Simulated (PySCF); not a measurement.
Isomers of C7H9BO3. Method used: PBE0-D3(BJ)/def2-SVP geometry optimisation, gas phase in PySCF. Energies are electronic, without zero-point or thermal terms, for one conformer each. No frequencies were run at this level. Point groups hold within 0.08 Å.

Problem. Order them by energy at this level, lowest first, and give relative energies in kcal/mol.
A. `[CH3:1][O:2][c:3]1[cH:4][cH:5][c:6]([B:7]([OH:8])[OH:9])[cH:10][cH:11]1` with C1–O2–C3–C4 179°, C6–B7–O8–H 2°, C6–B7–O9–H -179° (4-methoxyphenylboronic acid)
B. `[BH:1]1[O:2][CH2:3][CH2:4][C@@H:5]([c:6]2[cH:7][cH:8][cH:9][o:10]2)[O:11]1` with C4–C5–C6–C7 122°, O11–B1–O2–C3 -2°, B1–O2–C3–C4 -25°, O2–C3–C4–C5 52°, C3–C4–C5–C6 -175°
C. `[OH:1][CH2:2][c:3]1[cH:4][cH:5][c:6]([B:7]([OH:8])[OH:9])[cH:10][cH:11]1` with H–O1–C2–C3 60°, O1–C2–C3–C4 -155°, C6–B7–O8–H 4°, C6–B7–O9–H -179°

Solution. C (0.0), A (3.1), B (32.1).

As drawn, the lowest has an O–H bond, which the highest lacks.

```tsv
SMILES	E (Eh)	E rel (kcal/mol)	dipole (D)	point group	A, B, C (MHz)
OCc1ccc(B(O)O)cc1	-521.84539	0.0	2.34	C1	3197, 523.3, 456.7
COc1ccc(B(O)O)cc1	-521.84049	3.1	2.69	near Cs	3328, 538.6, 465.2
B1OCC[C@@H](c2ccco2)O1	-521.79430	32.1	2.52	C1	3235, 680.7, 585.1
```

Cost: 3 timed runs behind this (PBE0-D3(BJ)/def2-SVP geometry optimisation; inputs of 20 atoms) took 2.9 to 13 min of wall time each, on one thread of Arm Neoverse V2 (where recorded). Some hosts were shared with other jobs.
